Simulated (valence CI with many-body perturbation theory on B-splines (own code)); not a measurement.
# Level structure of Ts84+

Computed by configuration interaction combined with many-body perturbation theory (CI+MBPT): five valence electrons over a frozen Dirac-Fock core [Ar] 3d10, a basis of 9 s, 9 p, 8 d, 6 f, 3 g, 1 h functions for each j, with the one-electron correlation potential Σ1 (screened to all orders), the two-electron term Σ2, the three-electron term Σ3, Breit, model QED; selected single and double excitations, second order for the rest (own B-spline code, finite nucleus).

The last digits are not significant, and no measured levels were compared; by estimate large intervals hold to a few tenths of a per cent, small ones and those within an open d or f shell to about a per cent. Among the levels kept, up to 630 cm⁻¹ of a level comes from second order outside the variational space, and about a tenth of that is noise between levels of different J, which matters for small intervals. The start configuration was taken from a lighter ion of the sequence.

Levels 46 to 64 of 64, with energies above the lowest level, (4s^2 4p1/2^2 4p3/2) J=3/2. "Leading %" is the weight of the configuration and term that name the level; weights of strongly mixed levels are sums over their largest components and can fall short. In the jj column 3d3/2^4 stands for four electrons in 3d with j = 3/2.

```tsv
No.	Configuration	Term	J	E (Ry)	Leading %	Leading jj	g	Second component
46	4s2 4p 4d2	2H°	9/2	153.63	41	4s^2 4p1/2 4d3/2 4d5/2 (71 %)	0.987	18 % 4s2 4p2 4f 2H°
47	4s2 4p 4d2	4F°	5/2	153.65	18	4s^2 4p1/2 4d3/2 4d5/2 (83 %)	1.020	16 % 4s2 4p 4d2 4G°
48	4s 4p2 4d2	4F	3/2	153.85	44	4s 4p1/2^2 4d3/2^2 (99 %)	0.512	22 % 4s 4p2 4d2 6G
49	4s2 4p 4d2	4D°	3/2	154.13	39	4s^2 4p1/2 4d3/2 4d5/2 (93 %)	1.117	18 % 4s2 4p 4d2 2D°
50	4s2 4p 4d2	4P°	1/2	154.37	49	4s^2 4p1/2 4d3/2 4d5/2 (99 %)	1.770	28 % 4s2 4p 4d2 4D°
51	4s 4p2 4d2	4F	5/2	154.63	22	4s 4p1/2^2 4d3/2^2 (99 %)	1.034	11 % 4s 4p2 4d2 2F
52	4s2 4p2 4f	2G°	7/2	155.32	49	4s^2 4p1/2 4p3/2 4f5/2 (83 %)	0.935	30 % 4s2 4p2 4f 4G°
53	4s2 4p2 4f	4G°	5/2	155.34	39	4s^2 4p1/2 4p3/2 4f5/2 (83 %)	0.905	20 % 4s2 4p2 4f 2D°
54	4s2 4p2 4f	4F°	3/2	155.49	70	4s^2 4p1/2 4p3/2 4f5/2 (96 %)	0.559	13 % 4s2 4p2 4f 2D°
55	4s2 4p2 4f	2F°	7/2	155.54	19	4s^2 4p1/2 4p3/2 4f5/2 (54 %)	1.075	13 % 4s2 4p 4d2 2F°
56	4s 4p2 4d2	4P	1/2	155.68	42	4s 4p1/2^2 4d3/2^2 (99 %)	2.087	17 % 4s 4p2 4d2 2P
57	4s2 4p2 4f	2F°	5/2	155.73	38	4s^2 4p1/2 4p3/2 4f5/2 (66 %)	1.020	8 % 4s2 4p2 4f 4F°
58	4s2 4p2 4f	2D°	3/2	156.62	44	4s^2 4p1/2 4p3/2 4f5/2 (80 %)	0.987	21 % 4s2 4p2 4f 4D°
59	4s2 4p2 4f	2H°	9/2	156.77	39	4s^2 4p1/2 4p3/2 4f5/2 (70 %)	1.002	15 % 4s2 4p2 4f 4G°
60	4s2 4p2 4f	2P°	1/2	157.03	65	4s^2 4p1/2 4p3/2 4f5/2 (99 %)	0.431	34 % 4s2 4p2 4f 4D°
61	4s2 4p2 4f	2F°	5/2	157.11	17	4s^2 4p1/2 4d3/2 4d5/2 (61 %)	1.096	13 % 4s2 4p 4d2 4F°
62	4s2 4p 4d2	2P°	3/2	157.27	23	4s^2 4p1/2 4d3/2 4d5/2 (78 %)	1.272	14 % 4s2 4p 4d2 4S°
63	4s2 4p 4d2	2F°	7/2	157.98	22	4s^2 4p1/2 4d3/2 4d5/2 (52 %)	1.107	16 % 4s2 4p 4d2 2G°
64	4s2 4p2 5s	4P	1/2	159.30	45	4s^2 4p1/2^2 5s (100 %)	1.991	33 % 4s2 4p2 5s 2S
```

Where two levels of one J and parity lie close, their mixing, g and order are uncertain.

Run time: the calculation behind this took 5.6 min (wall time) on one thread of Intel Xeon Platinum 8259CL (Skylake/Cascade Lake). The host was shared, so the time is rough.
